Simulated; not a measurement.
Species: Bk2+. Configuration: [Rn] 5f9 (the NIST ground configuration). Calculated with a radial shooting solver on a logarithmic mesh with Libxc functionals: scalar-relativistic Kohn-Sham, LDA (Slater exchange, Perdew-Wang correlation), spin-polarised, spherical densities, point nucleus; open shells are filled with parallel spins first (spin-orbit coupling, left out, can overturn this in heavy ions); hard spherical wall at 10 bohr.

Local quantities along the radius. ELF = 1/(1 + alpha^2) is the electron localisation function; alpha = (tau - tau_W)/tau_unif compares the Pauli kinetic energy density with that of the uniform gas (summed over spins); -r V(r) is the screened charge that the Kohn-Sham potential of spin up presents (atomic units); r v_xc is r times the local exchange-correlation potential of spin up (hartree bohr). tau is taken from the large components.

r (bohr)    ELF    alpha  -r V(r)   r v_xc
0.001544  0.999  0.02620    95.90  -0.1797
0.001812  0.999  0.02974    95.71  -0.2008
0.002109  0.999  0.03403    95.49  -0.2224
0.002475  0.998  0.03994    95.23  -0.2469
0.002882  0.998  0.04741    94.94  -0.2715
0.003382  0.997  0.05812    94.59  -0.2988
0.003968  0.995  0.07319    94.19  -0.3268
0.00462   0.991  0.09369    93.74  -0.3539
0.005421  0.984   0.1255    93.21  -0.3820
0.006311  0.972   0.1712    92.63  -0.4077
0.007406  0.943   0.2457    91.93  -0.4329
0.008691  0.883   0.3637    91.14  -0.4556
0.01012   0.776   0.5366    90.28  -0.4748
0.01187   0.610   0.7989    89.26  -0.4935
0.01382   0.452    1.101    88.16  -0.5124
0.01622   0.351    1.359    86.86  -0.5380
0.01904   0.342    1.387    85.40  -0.5747
0.02216   0.416    1.185    83.85  -0.6225
0.02601   0.553   0.8994    82.03  -0.6843
0.03028   0.675   0.6943    80.10  -0.7472
0.03553   0.741   0.5906    77.86  -0.8083
0.04136   0.733   0.6031    75.53  -0.8534
0.04854   0.637   0.7554    72.85  -0.8834
0.05696   0.468    1.066    69.92  -0.9023
0.06631   0.358    1.341    66.93  -0.9294
0.07782   0.389    1.254    63.55  -0.9899
0.09059   0.537   0.9288    60.13   -1.076
0.1063    0.676   0.6927    56.34   -1.165
0.1248    0.692   0.6676    52.38   -1.216
0.1452    0.561   0.8846    48.50   -1.218
0.1704    0.355    1.349    44.32   -1.206
0.1984    0.336    1.406    40.30   -1.246
0.2328    0.530   0.9416    36.06   -1.357
0.2711    0.689   0.6721    32.10   -1.457
0.3181    0.701   0.6536    28.15   -1.480
0.3733    0.550   0.9049    24.48   -1.410
0.4346    0.340    1.392    21.25   -1.318
0.51      0.333    1.417    18.12   -1.299
0.5937    0.531   0.9397    15.37   -1.362
0.6967    0.640   0.7497    12.73   -1.422
0.8176    0.579   0.8532    10.39   -1.425
0.9518    0.471    1.059    8.500   -1.391
1.117     0.430    1.152    6.856   -1.349
1.3       0.479    1.043    5.612   -1.312
1.526     0.543   0.9169    4.605   -1.257
1.791     0.538   0.9261    3.873   -1.166
2.085     0.443    1.122    3.382   -1.043
2.446     0.265    1.666    3.019  -0.8841
2.848     0.106    2.903    2.768  -0.7188
3.342     0.025    6.285    2.561  -0.5469
3.891     0.004    15.48    2.403  -0.3991
4.566     0.000    45.94    2.270  -0.2694
5.358     0.000    149.8    2.170  -0.1703
6.238     0.000    494.8    2.103  -0.1027

On this mesh the ELF has minima near r = 0.019, 0.066, 0.20, 0.51, 1.1 bohr, which separate the shells, and maxima near 0.036 (0.74), 0.12 (0.69), 0.32 (0.70), 0.70 (0.64), 1.5 (0.54).

Self-consistent cycle (total energy in hartree, residual of the potential): 1: -32041.90414, 2e+01; 2: -32060.00860, 1e+01; 3: -32061.75584, 1e+00; 4: -32060.97020, 1e+00; 5: -32061.18807, 3e-01; 6: -32061.21837, 8e-02; 7: -32061.22088, 5e-03; 8: -32061.22098, 7e-03; 9: -32061.22102, 8e-04; 10: -32061.22103, 4e-04; 11: -32061.22103, 3e-05; 12: -32061.22103, 4e-06; 13: -32061.22103, 6e-08; 14: -32061.22103, 3e-08; 15: -32061.22103, 1e-08.

The calculation behind this took 0.47 s on one thread of Intel Xeon Platinum 8488C. The host was shared, so the time is rough.
